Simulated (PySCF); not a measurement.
PySCF input for HO2, SMILES O[O] (connectivity only; charge and spin as stated), charge -1, multiplicity 1, B3LYP/def2-TZVPD. The structure is a stationary point at B3LYP-D3(BJ)/def2-TZVPD. The multiplicity is an assumed one; other spin states were not compared. The isomer is the one that the SMILES or the coordinates give; other isomers of the formula were not compared.

```python
import numpy as np
from pyscf import gto, scf, dft, lo
from pyscf.data import radii
from pyscf.prop.polarizability import rks as pol

mol = gto.M(
    atom='''
    O     0.01639991    0.81048469    0.00000000
    O    -0.11818139   -0.69350465    0.00000000
    H     0.81425187   -0.93584031    0.00000000
    ''',
    basis='def2-TZVPD',
    charge=-1,
    spin=0,
    symmetry=True,
    max_memory=1600,
    verbose=4,
)
mf = dft.RKS(mol, xc='b3lyp').density_fit(auxbasis='def2-universal-jkfit')
mf.grids.level = 3
mf.conv_tol = 1e-10
mf.max_cycle = 100
mf.kernel()
mf.analyze()

# [left out here: the lines that compute and print the populations, bond orders and multipoles]
```

Output:

```
PySCF version 2.14.0

[INPUT] verbose = 4
[INPUT] num. atoms = 3
[INPUT] num. electrons = 18
[INPUT] charge = -1
[INPUT] spin (= nelec alpha-beta = 2S) = 0
[INPUT] symmetry True subgroup None
[INPUT] Mole.unit = angstrom
[INPUT] Symbol           X                Y                Z      unit          X                Y                Z       unit  Magmom
[INPUT]  1 O      0.016399910000   0.810484690000   0.000000000000 AA    0.030991338368   1.531594092253   0.000000000000 Bohr   0.0
[INPUT]  2 O     -0.118181390000  -0.693504650000   0.000000000000 AA   -0.223330460120  -1.310533854612   0.000000000000 Bohr   0.0
[INPUT]  3 H      0.814251870000  -0.935840310000   0.000000000000 AA    1.538713030715  -1.768481882228   0.000000000000 Bohr   0.0

nuclear repulsion = 29.0278842398941
point group symmetry = Cs
symmetry origin: [3.33481081e-09 1.11160367e-09 0.00000000e+00]
symmetry axis x: [ 1.00000000e+00 -3.63066562e-09  0.00000000e+00]
symmetry axis y: [3.63066562e-09 1.00000000e+00 0.00000000e+00]
symmetry axis z: [0. 0. 1.]
num. orbitals of irrep A' = 61
num. orbitals of irrep A" = 28
number of shells = 33
number of NR pGTOs = 121
number of NR cGTOs = 89
basis = def2-TZVPD
ecp = {}


[settings echo left out]
init E= -150.876622262204
HOMO (A") = -0.316457797876187  LUMO (A') = -0.127883885923914  gap/eV = 5.13136
cycle= 1 E= -150.860033037104  delta_E= 0.0166  |g|= 0.809  |ddm|= 1.23
HOMO (A') = 0.216574471821204  LUMO (A') = 0.235853539655035  gap/eV = 0.52461
cycle= 2 E= -146.797393322934  delta_E= 4.06  |g|= 2.89  |ddm|=  152
HOMO (A") = -0.0182941817763689  LUMO (A') = 0.159073988865203  gap/eV = 4.82643
cycle= 3 E= -150.919830313614  delta_E= -4.12  |g|= 0.679  |ddm|=  152
HOMO (A") = -0.00781590719630842  LUMO (A') = 0.158493433101146  gap/eV = 4.52551
cycle= 4 E= -150.997931071041  delta_E= -0.0781  |g|= 0.251  |ddm|= 0.327
HOMO (A") = 0.0514666471534901  LUMO (A') = 0.171986790895402  gap/eV = 3.27952
cycle= 5 E= -151.012751956735  delta_E= -0.0148  |g|= 0.096  |ddm|= 0.304
HOMO (A") = 0.0550932384853737  LUMO (A') = 0.171403918586289  gap/eV = 3.16497
cycle= 6 E= -151.014347176565  delta_E= -0.0016  |g|= 0.0169  |ddm|= 0.0706
HOMO (A") = 0.0514547253333501  LUMO (A') = 0.170919903532472  gap/eV = 3.25081
cycle= 7 E= -151.01440858424  delta_E= -6.14e-05  |g|= 0.00198  |ddm|= 0.017
HOMO (A") = 0.050987553803053  LUMO (A') = 0.170744749108215  gap/eV = 3.25876
cycle= 8 E= -151.01440941385  delta_E= -8.3e-07  |g|= 0.000395  |ddm|= 0.00369
HOMO (A") = 0.0509073649401898  LUMO (A') = 0.170719719282973  gap/eV = 3.26026
cycle= 9 E= -151.014409450949  delta_E= -3.71e-08  |g|= 5.59e-05  |ddm|= 0.00101
HOMO (A") = 0.0509010530186169  LUMO (A') = 0.170718791691948  gap/eV = 3.26041
cycle= 10 E= -151.014409451929  delta_E= -9.8e-10  |g|= 9.41e-06  |ddm|= 0.000251
HOMO (A") = 0.0509003602167583  LUMO (A') = 0.170718301203269  gap/eV = 3.26041
cycle= 11 E= -151.014409451964  delta_E= -3.5e-11  |g|= 3.51e-06  |ddm|= 5.22e-05
HOMO (A") = 0.0509018172779683  LUMO (A') = 0.17071851271501  gap/eV = 3.26038
Extra cycle  E= -151.014409451958  delta_E= 6.91e-12  |g|= 7.43e-06  |ddm|= 1.31e-05
converged SCF energy = -151.014409451958
**** SCF Summaries ****
Total Energy =                        -151.014409451957505
Nuclear Repulsion Energy =              29.027884239894075
One-electron Energy =                 -270.942906283890295
Two-electron Energy =                   90.900612592038726
Two-electron Coulomb Energy =          108.559114360946793
DFT Exchange-Correlation Energy =      -17.658501768908074
HOMO-LUMO gap [eV] =                     3.260378351178125
Wave-function symmetry = A'
occupancy for each irrep:     A'   A"
                               7    2
**** MO energy ****
MO #1 (A' #1), energy= -18.9088799992465 occ= 2
MO #2 (A' #2), energy= -18.8329981561833 occ= 2
MO #3 (A' #3), energy= -0.780091540138748 occ= 2
MO #4 (A' #4), energy= -0.536884999462231 occ= 2
MO #5 (A' #5), energy= -0.22312563661977 occ= 2
MO #6 (A' #6), energy= -0.131073496722529 occ= 2
MO #7 (A" #1), energy= -0.102759259790537 occ= 2
MO #8 (A' #7), energy= 0.0273451824302313 occ= 2
MO #9 (A" #2), energy= 0.0509018172779683 occ= 2
MO #10 (A' #8), energy= 0.17071851271501 occ= 0
MO #11 (A' #9), energy= 0.199311124831544 occ= 0
MO #12 (A' #10), energy= 0.23546140580484 occ= 0
MO #13 (A" #3), energy= 0.244941737589002 occ= 0
MO #14 (A' #11), energy= 0.27118755450979 occ= 0
MO #15 (A" #4), energy= 0.278526857259537 occ= 0
MO #16 (A' #12), energy= 0.280822771170213 occ= 0
MO #17 (A' #13), energy= 0.300228697225644 occ= 0
MO #18 (A' #14), energy= 0.36680222273862 occ= 0
MO #19 (A" #5), energy= 0.378885480883711 occ= 0
MO #20 (A' #15), energy= 0.428211889237994 occ= 0
MO #21 (A' #16), energy= 0.448791870423417 occ= 0
MO #22 (A' #17), energy= 0.457428763697526 occ= 0
MO #23 (A' #18), energy= 0.606780387689604 occ= 0
MO #24 (A' #19), energy= 0.61536919602071 occ= 0
MO #25 (A" #6), energy= 0.629570218718441 occ= 0
MO #26 (A' #20), energy= 0.671146112122733 occ= 0
MO #27 (A" #7), energy= 0.674659744960234 occ= 0
MO #28 (A' #21), energy= 0.685175987300283 occ= 0
MO #29 (A" #8), energy= 0.705771982312444 occ= 0
MO #30 (A' #22), energy= 0.717602408035022 occ= 0
MO #31 (A" #9), energy= 0.729393525489144 occ= 0
MO #32 (A' #23), energy= 0.785458108900642 occ= 0
MO #33 (A" #10), energy= 0.85851856101325 occ= 0
MO #34 (A' #24), energy= 0.903321842210535 occ= 0
MO #35 (A' #25), energy= 0.921384761952413 occ= 0
MO #36 (A' #26), energy= 1.03262557861926 occ= 0
MO #37 (A' #27), energy= 1.06950615607721 occ= 0
MO #38 (A" #11), energy= 1.08017262560694 occ= 0
MO #39 (A' #28), energy= 1.12649103408069 occ= 0
MO #40 (A' #29), energy= 1.16720426793396 occ= 0
MO #41 (A' #30), energy= 1.41786216807745 occ= 0
MO #42 (A" #12), energy= 1.73668371647336 occ= 0
MO #43 (A' #31), energy= 1.76203934378837 occ= 0
MO #44 (A" #13), energy= 1.81199717271297 occ= 0
MO #45 (A' #32), energy= 1.95958067854737 occ= 0
MO #46 (A' #33), energy= 2.01058430101369 occ= 0
MO #47 (A" #14), energy= 2.02452038481383 occ= 0
MO #48 (A' #34), energy= 2.07671368175917 occ= 0
MO #49 (A' #35), energy= 2.12672453648769 occ= 0
MO #50 (A" #15), energy= 2.30955944844122 occ= 0
MO #51 (A" #16), energy= 2.3795361732589 occ= 0
MO #52 (A' #36), energy= 2.55838443472905 occ= 0
MO #53 (A' #37), energy= 2.61622844790458 occ= 0
MO #54 (A' #38), energy= 2.70940547678965 occ= 0
MO #55 (A" #17), energy= 2.90879992463244 occ= 0
MO #56 (A' #39), energy= 2.96464826170618 occ= 0
MO #57 (A' #40), energy= 3.00297714491066 occ= 0
MO #58 (A' #41), energy= 3.0909888377554 occ= 0
MO #59 (A" #18), energy= 3.18127008492818 occ= 0
MO #60 (A' #42), energy= 3.31807309995217 occ= 0
MO #61 (A' #43), energy= 3.41106675017959 occ= 0
MO #62 (A' #44), energy= 4.0746926400992 occ= 0
MO #63 (A' #45), energy= 4.27236024317319 occ= 0
MO #64 (A" #19), energy= 5.05875296434998 occ= 0
MO #65 (A' #46), energy= 5.12804458425328 occ= 0
MO #66 (A" #20), energy= 5.21126149246691 occ= 0
MO #67 (A' #47), energy= 5.2407507950434 occ= 0
MO #68 (A' #48), energy= 5.35673586577823 occ= 0
MO #69 (A" #21), energy= 5.47129980510929 occ= 0
MO #70 (A' #49), energy= 5.47718527388447 occ= 0
MO #71 (A" #22), energy= 5.6029195202286 occ= 0
MO #72 (A" #23), energy= 5.67689043127762 occ= 0
MO #73 (A' #50), energy= 5.6982025144904 occ= 0
MO #74 (A' #51), energy= 5.98697684292611 occ= 0
MO #75 (A" #24), energy= 6.04202290314984 occ= 0
MO #76 (A' #52), energy= 6.38758707182784 occ= 0
MO #77 (A' #53), energy= 6.55716472873677 occ= 0
MO #78 (A" #25), energy= 6.64807507179288 occ= 0
MO #79 (A" #26), energy= 6.66366429855344 occ= 0
MO #80 (A' #54), energy= 6.70428226195876 occ= 0
MO #81 (A' #55), energy= 6.72227146894914 occ= 0
MO #82 (A" #27), energy= 6.75686657571352 occ= 0
MO #83 (A' #56), energy= 7.004115337604 occ= 0
MO #84 (A" #28), energy= 7.10787498505693 occ= 0
MO #85 (A' #57), energy= 7.1806997669181 occ= 0
MO #86 (A' #58), energy= 7.38455938096148 occ= 0
MO #87 (A' #59), energy= 8.13702235361452 occ= 0
MO #88 (A' #60), energy= 43.5968551916361 occ= 0
MO #89 (A' #61), energy= 44.2352938010243 occ= 0
 ** Mulliken pop on meta-lowdin orthogonal AOs  **
 ** Mulliken pop  **
pop of  0 O 1s            1.99995
pop of  0 O 2s            1.92212
pop of  0 O 3s            0.00934
pop of  0 O 4s            0.00152
pop of  0 O 5s            0.00071
pop of  0 O 6s            0.00032
pop of  0 O 2px           1.94533
pop of  0 O 2py           0.87038
pop of  0 O 2pz           1.95729
pop of  0 O 3px           0.02763
pop of  0 O 3py           0.00199
pop of  0 O 3pz           0.02684
pop of  0 O 4px           0.00341
pop of  0 O 4py           0.00022
pop of  0 O 4pz           0.00371
pop of  0 O 5px           0.00002
pop of  0 O 5py           0.00058
pop of  0 O 5pz           0.00003
pop of  0 O 3dxy          0.00040
pop of  0 O 3dyz          0.00110
pop of  0 O 3dz^2         0.00062
pop of  0 O 3dxz          0.00003
pop of  0 O 3dx2-y2       0.00145
pop of  0 O 4dxy          0.00094
pop of  0 O 4dyz          0.00206
pop of  0 O 4dz^2         0.00008
pop of  0 O 4dxz          0.00006
pop of  0 O 4dx2-y2       0.00012
pop of  0 O 5dxy          0.00213
pop of  0 O 5dyz          0.00397
pop of  0 O 5dz^2         0.00003
pop of  0 O 5dxz          0.00007
pop of  0 O 5dx2-y2       0.00008
pop of  0 O 4f-3          0.00008
pop of  0 O 4f-2          0.00000
pop of  0 O 4f-1          0.00006
pop of  0 O 4f+0          0.00003
pop of  0 O 4f+1          0.00001
pop of  0 O 4f+2          0.00004
pop of  0 O 4f+3          0.00006
pop of  1 O 1s            1.99995
pop of  1 O 2s            1.73102
pop of  1 O 3s            0.00852
pop of  1 O 4s            0.00247
pop of  1 O 5s            0.00121
pop of  1 O 6s            0.00034
pop of  1 O 2px           1.51949
pop of  1 O 2py           1.22284
pop of  1 O 2pz           1.97258
pop of  1 O 3px           0.00286
pop of  1 O 3py           0.00243
pop of  1 O 3pz           0.00757
pop of  1 O 4px           0.00043
pop of  1 O 4py           0.00014
pop of  1 O 4pz           0.00026
pop of  1 O 5px           0.00057
pop of  1 O 5py           0.00023
pop of  1 O 5pz           0.00038
pop of  1 O 3dxy          0.00448
pop of  1 O 3dyz          0.00344
pop of  1 O 3dz^2         0.00238
pop of  1 O 3dxz          0.00199
pop of  1 O 3dx2-y2       0.00347
pop of  1 O 4dxy          0.00312
pop of  1 O 4dyz          0.00462
pop of  1 O 4dz^2         0.00024
pop of  1 O 4dxz          0.00039
pop of  1 O 4dx2-y2       0.00050
pop of  1 O 5dxy          0.00370
pop of  1 O 5dyz          0.00592
pop of  1 O 5dz^2         0.00012
pop of  1 O 5dxz          0.00007
pop of  1 O 5dx2-y2       0.00043
pop of  1 O 4f-3          0.00024
pop of  1 O 4f-2          0.00001
pop of  1 O 4f-1          0.00008
pop of  1 O 4f+0          0.00010
pop of  1 O 4f+1          0.00026
pop of  1 O 4f+2          0.00001
pop of  1 O 4f+3          0.00011
pop of  2 H 1s            0.67528
pop of  2 H 2s            0.01065
pop of  2 H 3s            0.00570
pop of  2 H 2px           0.00167
pop of  2 H 2py           0.00260
pop of  2 H 2pz           0.00652
pop of  2 H 3px           0.00119
pop of  2 H 3py           0.00168
pop of  2 H 3pz           0.00091
 [note: PySCF takes these on meta-Lowdin orbitals]
 ** Mulliken atomic charges  **
charge of    0O =     -0.78482
charge of    1O =     -0.50897
charge of    2H =      0.29379

WARN: System has nonzero charge -1; the dipole moment is origin-dependent.
Location of origin: [0. 0. 0.]

Dipole moment(X, Y, Z, Debye):  1.31787, -2.51176,  0.00000
Mulliken charges [-0.809  -0.4387  0.2477] spin [0. 0. 0.]
lowdin charges [-0.6013 -0.3774 -0.0213] spin [0. 0. 0.]
meta_lowdin charges [-0.7848 -0.509   0.2938] spin [0. 0. 0.]
IAO charges [-0.7965 -0.5316  0.328 ] spin [0. 0. 0.]
bond order O1-O2: Mayer 0.671, Wiberg (Lowdin) 2.448
bond order O1-H3: Mayer -0.011, Wiberg (Lowdin) 0.248
bond order O2-H3: Mayer 0.973, Wiberg (Lowdin) 1.307
dipole / D [ 1.3179 -2.5118  0.    ] traceless quadrupole (Buckingham) / D A [[ 3.0963 -2.6129  0.    ]
 [-2.6129 -3.263   0.    ]
 [ 0.      0.      0.1667]]
ESP charges [-0.7556 -0.5547  0.3104]
Isotropic polarizability 27.2412926056
Polarizability anisotropy 7.65431887162
```

Self-consistency was reached.
